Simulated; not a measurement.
Reactions of `C[Se]BCF`.

Program: an electronic-structure code. Geometries: PBE0-D4/def2-TZVP. ΔE: electronic, gas phase. CCSD(T)/CBS adds triple-zeta CCSD(T) − MP2 to the extrapolated MP2 energy (def2 sets, frozen cores). This one scheme is used for every species. Functionals use def2-TZVPP. B3LYP here is the variant with VWN-RPA as its local correlation; programs differ in this. def2 core potentials past Kr. For Br, Ga, Ge, I, Se, Sn outer-core shells are correlated without core-valence functions, which leaves a few kJ/mol of doubt a bond. Scalar relativity is left out up to krypton. One conformer a species, not always the lowest.

| reaction | B3LYP-D4 (kcal/mol) | CCSD(T)/CBS(def2) (kcal/mol) |
| --- | --- | --- |
| `C[Se]BCF` + `CO[SiH](O)F` → `CO[SiH](F)[Se]C` + `OBCF` | 0.3 | 2.0 |
| `C[Se]BCF` + `ClC[SiH2]Cl` → `C[Se]BCl` + `FCC[SiH2]Cl` | -30.4 | -31.2 |
| `C[Se]BCF` + `N=CO` → `OBCF` + `C[Se]C=N` | -8.9 | -8.1 |
| `C[Se]BCF` + `O[SiH2]I` → `C[Se][SiH2]O` + `FCBI` | 10.1 | 10.3 |
| `C[Se]BCF` + `[CH3][AlH][BH]S` → `CBCF` + `C[Se][AlH][BH]S` | -12.5 | -11.9 |
| `C[Se]BCF` + `FC(F)Br` → `C[Se]BF` + `FCC(F)Br` | -37.2 | -39.0 |
| `C[Se]BCF` + `N[SiH2]S` → `C[Se][SiH2]S` + `NBCF` | -19.9 | -18.4 |
| `C[Se]BCF` + `[GeH3][SnH3]` → `FC[BH][SnH3]` + `C[Se][GeH3]` | 19.6 | 20.2 |
| `C[Se]BCF` + `[CH3][GaH][F]` → `FBCF` + `[CH3][GaH][Se]C` | -15.6 | -14.7 |

Largest T1 diagnostic: 0.014, for `N=CO`.

Wall-clock times of runs on species here (5 to 13 atoms): PBE0-D4/def2-TZVPP single point (27 runs), 0.85 to 14 s each on 2 to 4 threads, plus one NVIDIA H100 GPU for one of the runs; PBE0-D4/def2-TZVP vibrational analysis (19 runs), 22 s to 4 min each on 2 to 4 threads. They ran on various AMD EPYC, Arm Neoverse and Intel Xeon processors (where recorded). Some hosts and some GPUs were shared with other jobs. The program was a development build.
